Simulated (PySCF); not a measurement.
The aim was a calculation of F4Se, charge -1, doublet, geometry from GFN2-xTB (a state made from the parent by changing its charge; the spin is typed, not shown lowest) (in this run its highest filled SCF level lies above zero, so its values depend strongly on the basis, on diffuse functions most of all) with SVWN5/cc-pVDZ (PySCF).

PySCF was given this input:
```python
from pyscf import gto, scf, dft

mol = gto.M(
    atom='''
Se   -0.000257    0.000685    0.132425
F     1.147607    1.568263   -0.130961
F     1.569159   -1.147982   -0.116094
F    -1.147122   -1.569557   -0.119176
F    -1.568674    1.146688   -0.134043
''',
    basis='cc-pvdz',
    charge=-1,
    spin=1,
    verbose=4,
)

mf = dft.RKS(mol)
mf.xc = 'lda,vwn'
mf.kernel()
```

It wrote (shortened):

```
PySCF version 2.14.0

[INPUT] verbose = 4
[INPUT] num. atoms = 5
[INPUT] num. electrons = 71
[INPUT] charge = -1
[INPUT] spin (= nelec alpha-beta = 2S) = 1
[INPUT] symmetry False subgroup None
[INPUT] Mole.unit = angstrom
[INPUT] Symbol           X                Y                Z      unit          X                Y                Z       unit  Magmom
[INPUT]  1 Se    -0.000257000000   0.000685000000   0.132425000000 AA   -0.000485659614   0.001294462395   0.250246982046 Bohr   0.0
[INPUT]  2 F      1.147607000000   1.568263000000  -0.130961000000 AA    2.168662928634   2.963587561289  -0.247480422999 Bohr   0.0
[INPUT]  3 F      1.569159000000  -1.147982000000  -0.116094000000 AA    2.965280755896  -2.169371575930  -0.219385864705 Bohr   0.0
[INPUT]  4 F     -1.147122000000  -1.569557000000  -0.119176000000 AA   -2.167746411463  -2.966032866894  -0.225210000621 Bohr   0.0
[INPUT]  5 F     -1.568674000000   1.146688000000  -0.134043000000 AA   -2.964364238726   2.166926270325  -0.253304558915 Bohr   0.0

nuclear repulsion = 414.777640985242
number of shells = 26
number of NR pGTOs = 181
number of NR cGTOs = 83
basis = cc-pvdz
ecp = {}

******** <class 'pyscf.dft.roks.ROKS'> ********
method = ROKS
initial guess = minao
damping factor = 0
level_shift factor = 0
DIIS = <class 'pyscf.scf.diis.CDIIS'>
diis_start_cycle = 1
diis_space = 8
diis_damp = 0
SCF conv_tol = 1e-09
SCF conv_tol_grad = None
SCF max_cycles = 50
direct_scf = True
direct_scf_tol = 1e-13
num. doubly occ = 35  num. singly occ = 1
XC library pyscf.dft.libxc version 7.1.2
    S. Lehtola, C. Steigemann, M. J. T. Oliveira, and M. A. L. Marques,  SoftwareX 7, 1–5 (2018)
XC functionals = lda,vwn
    P. A. M. Dirac,  Math. Proc. Cambridge Philos. Soc. 26, 376 (1930)
    F. Bloch,  Z. Phys. 57, 545 (1929)
    S. H. Vosko, L. Wilk, and M. Nusair,  Can. J. Phys. 58, 1200 (1980)
radial grids:
    Treutler-Ahlrichs [JCP 102, 346 (1995); DOI:10.1063/1.469408] (M4) radial grids

becke partition: Becke, JCP 88, 2547 (1988); DOI:10.1063/1.454033
pruning grids: <function nwchem_prune>
grids dens level: 3
symmetrized grids: False
atomic radii adjust function: <function treutler_atomic_radii_adjust>
small_rho_cutoff = 0
Set gradient conv threshold to 3.16228e-05
tot grids = 77472
init E= -2794.0846422352
  HOMO = -0.227279090796583  LUMO = -0.0945555710375851  gap/eV = 3.61159
cycle= 1 E= -2794.63817988416  delta_E= -0.554  |g|= 1.36  |ddm|= 1.42
  HOMO = 0.0968742432279504  LUMO = 0.190252410974457  gap/eV = 2.54095
cycle= 2 E= -2792.75856569815  delta_E= 1.88  |g|= 3.34  |ddm|= 1.97
  HOMO = 0.0383626843553886  LUMO = 0.180730639378094  gap/eV = 3.87403
cycle= 3 E= -2794.98526126608  delta_E= -2.23  |g|= 0.147  |ddm|= 1.53
  HOMO = 0.00256368670539997  LUMO = 0.141149239683548  gap/eV = 3.77110
cycle= 4 E= -2794.98686379987  delta_E= -0.0016  |g|= 0.114  |ddm|= 0.193
  HOMO = 0.0145131049952245  LUMO = 0.152997614519936  gap/eV = 3.76836
cycle= 5 E= -2794.99052800733  delta_E= -0.00366  |g|= 0.00515  |ddm|= 0.0803
  HOMO = 0.014607155259267  LUMO = 0.153191481680395  gap/eV = 3.77107
cycle= 6 E= -2794.99053360158  delta_E= -5.59e-06  |g|= 0.000913  |ddm|= 0.00232
  HOMO = 0.0146176711314214  LUMO = 0.153204493258959  gap/eV = 3.77114
cycle= 7 E= -2794.9905334889  delta_E= 1.13e-07  |g|= 0.00117  |ddm|= 0.000999
  HOMO = 0.0146176667459925  LUMO = 0.15320459110802  gap/eV = 3.77114
cycle= 8 E= -2794.99053378089  delta_E= -2.92e-07  |g|= 0.000117  |ddm|= 0.000687
  HOMO = 0.0146155301942779  LUMO = 0.153200152229463  gap/eV = 3.77108
cycle= 9 E= -2794.990533784  delta_E= -3.11e-09  |g|= 2.12e-05  |ddm|= 8e-05
  HOMO = 0.0146150212335932  LUMO = 0.153200419432073  gap/eV = 3.77110
cycle= 10 E= -2794.99053378404  delta_E= -3.91e-11  |g|= 1.96e-05  |ddm|= 2.41e-05
  HOMO = 0.0146149952055574  LUMO = 0.153199750880613  gap/eV = 3.77108
Extra cycle  E= -2794.99053378334  delta_E= 7e-10  |g|= 6.25e-05  |ddm|= 4.35e-05
converged SCF energy = -2794.99053378334
```

Q: Find the mistake and give the fix.

A: A restricted method was typed for an open shell. The run ends without an error, but with the result of another method (restricted open-shell): -2794.99053 Eh against -2794.99078 Eh for the correct input (0.152 kcal/mol). Mend: use the unrestricted one.
```diff
-mf = dft.RKS(mol)
+mf = dft.UKS(mol)
 mf.xc = 'lda,vwn'
```
